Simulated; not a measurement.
The numbers below are computed, except where a source is named.
The einsteinium ion Es60+, configuration [Kr] 4d3.

Level of theory: non-relativistic Kohn-Sham, LB94 model potential, spin-polarised, spherical densities, point nucleus; open shells are filled with parallel spins first (spin-orbit coupling, left out, can overturn this in heavy ions); relativity is left out, which matters for an element this heavy (a radial shooting solver on a logarithmic mesh with Libxc functionals).

Energy parts (hartree):
kinetic: 27679.8612
electron-nucleus: -60042.7478
Hartree: 5053.5948
(The LB94 potential has no energy functional, so no total or exchange-correlation energy is given.)

Orbitals (lengths in bohr, moments of r in powers of bohr; <r^-3> diverges for s and p1/2):
| orbital | occ. | eigenvalue (hartree) | <r^-3> |
|---|---|---|---|
| 1s up | 1 | -4435.189 | - |
| 1s down | 1 | -4435.200 | - |
| 2s up | 1 | -885.4748 | - |
| 2s down | 1 | -885.3740 | - |
| 2p up | 3 | -863.2275 | 35570 |
| 2p down | 3 | -863.1745 | 35580 |
| 3s up | 1 | -317.1891 | - |
| 3s down | 1 | -317.2164 | - |
| 3p up | 3 | -306.5160 | 8484 |
| 3p down | 3 | -306.5062 | 8471 |
| 3d up | 5 | -286.9000 | 1553 |
| 3d down | 5 | -286.7968 | 1552 |
| 4s up | 1 | -155.9796 | - |
| 4s down | 1 | -155.6350 | - |
| 4p up | 3 | -151.0168 | 2888 |
| 4p down | 3 | -150.6817 | 2896 |
| 4d up | 3 | -142.2314 | 517.0 |
| 4d down | 0 | -141.9460 | 520.0 |

The highest occupied level is 4d up at -3870.3 eV. The electron density at the nucleus is 7.029e+05 e/bohr^3. Summed over all electrons, <r^2> = 1.480 bohr^2, which gives a Langevin (diamagnetic) susceptibility term of -1.17 x 10^-6 cm^3/mol. Spin moment in Bohr magnetons: 3.

Time and hardware: the run behind this needed 0.18 s (wall time) on one thread (processor not recorded).
